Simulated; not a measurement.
`C[SiH](O)CF` + `[AlH2][NH][SiH2]O[SiH3]` → `C[SiH](O)O[SiH3]` + `FC[SiH2][NH][AlH2]`  (redistribution)

Program: an electronic-structure code. Geometries: PBE0-D4/def2-TZVP. ΔE: electronic, gas phase. CCSD(T)/CBS is the MP2 limit (def2-TZVPP, def2-QZVPP) plus CCSD(T) − MP2 in def2-TZVPP, frozen cores. DFT in def2-TZVPP. B3LYP here is the variant with VWN-RPA as its local correlation; programs differ in this. Each species was taken in one conformer, which may not be the lowest. Close contacts that the SMILES don't draw, and that count in the energies: Al···F 2.01 Å in `FC[SiH2][NH][AlH2]`.

```tsv
level	ΔE (eV)
PBE0-D4	-0.27
B3LYP-D4	-0.25
HF/def2-QZVPP	-0.23
HF/CBS(def2)	-0.23
```

Task: What does CCSD(T)/CBS give? (An estimate is asked.)

Result: Computed: -0.31 eV. The listed levels differ from it by 0.04, 0.06, 0.08, 0.08 eV.

Largest T1 diagnostic among the species: 0.012.

From PBE to PBE0 (25 % exact exchange), in def2-TZVPP and without D4, ΔE moves by −0.04 eV. The D4 term adds −0.06 eV with B3LYP and −0.03 eV with PBE0; it sums over pairs of atoms, weighted by their polarisabilities, and B3LYP, whose exchange is more repulsive, gets the larger term. In def2-TZVPP, CCSD(T) changes the Hartree–Fock value by −0.08 eV (the triples alone add −0.01 eV) and MP2 changes it by −0.07 eV.

CCSD(T)/CBS has its own doubt, a few kJ/mol and more with outer-core shells, so smaller differences from it don't rank the levels.

Wall times of runs on species here (12 to 13 atoms): PBE0-D4/def2-TZVPP single point (4 runs), 2.9 to 5.5 s each on 2 to 4 threads, plus one NVIDIA H100 GPU for one of the runs; PBE0-D4/def2-TZVP vibrational analysis (2 runs), 2 to 2.9 min each on 4 threads. They ran on various AMD EPYC, Arm Neoverse and Intel Xeon processors (where recorded). Some hosts and some GPUs were shared, so the times are rough. The program was a development build.
